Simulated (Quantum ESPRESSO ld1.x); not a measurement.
Input file for ld1.x (Quantum ESPRESSO 7.5):

```
 &input
    atom='Fm',
    iswitch=1,
    rel=1,
    dft='BLYP',
    config='[Rn] 5f12',
    verbosity='high',
    prefix='ld1',
    max_out_wfc=37,
    file_charge='ld1.rho',
 /
```

Command: `OMP_NUM_THREADS=1 ld1.x < ld1.in > ld1.out`

It prints (banner and zero overlaps left out):

```
     Program LD1 v.7.5 starts

     --------------------------- All-electron run ----------------------------

     scalar relativistic calculation

     atomic number is100.00
     dft =BLYP   lsd =0 sic =0 latt =0  beta=0.20 tr2=1.0E-14
     Exchange-correlation= BLYP
                           (   1   3   1   3   0   0   0)
     mesh =2153 r(mesh) = 100.56757 a.u. xmin = -8.00 dx = 0.00800
     1 Ry =  13.60569312 eV, c = 137.03599908

     n l     nl                  e(Ry)          e(Ha)          e(eV)
     1 0     1S 1( 2.00)  -10511.769143762   -5255.884571881-143019.9051498
     2 0     2S 1( 2.00)   -2031.935751189   -1015.967875595 -27645.8942763
     2 1     2P 1( 6.00)   -1628.793062225    -814.396531113 -22160.8585655
     3 0     3S 1( 2.00)    -526.955703084    -263.477851542  -7169.5975856
     3 1     3P 1( 6.00)    -417.322966241    -208.661483121  -5677.9682119
     4 0     4S 1( 2.00)    -141.222874440     -70.611437220  -1921.4350916
     4 1     4P 1( 6.00)    -105.600945323     -52.800472662  -1436.7740556
     3 2     3D 1(10.00)    -335.226695639    -167.613347820  -4560.9915475
     5 0     5S 1( 2.00)     -33.215410055     -16.607705028   -451.9186762
     5 1     5P 1( 6.00)     -21.802518662     -10.901259331   -296.6383782
     4 2     4D 1(10.00)     -74.327332837     -37.163666419  -1011.2748812
     6 0     6S 1( 2.00)      -5.495349427      -2.747674714    -74.7680379
     5 2     5D 1(10.00)     -11.099331774      -5.549665887   -151.0141020
     4 3     4F 1(14.00)     -42.694578852     -21.347289426   -580.8893379
     6 1     6P 1( 6.00)      -2.903449869      -1.451724935    -39.5034479
     5 3     5F 1(12.00)      -1.435142926      -0.717571463    -19.5261142

     final scf error:  3.3E-15 reached in  28 iterations

     Etot =  -69468.710747 Ry,  -34734.355374 Ha, -945169.960079 eV

     Ekin =   85385.024002 Ry,   42692.512001 Ha, 1161722.433865 eV
     Encl = -179175.772155 Ry,  -89587.886077 Ha,-2437810.571016 eV
     Eh   =   25425.969488 Ry,   12712.984744 Ha,  345937.938212 eV
     Exc  =   -1103.932082 Ry,    -551.966041 Ha,  -15019.761140 eV
```

Run on one thread of a shared host, so times are rough (Intel(R) Xeon(R) Processor @ 2.60GHz): 0.76 s of CPU time, 0.8 s wall, 28 iterations on 2153 mesh points.
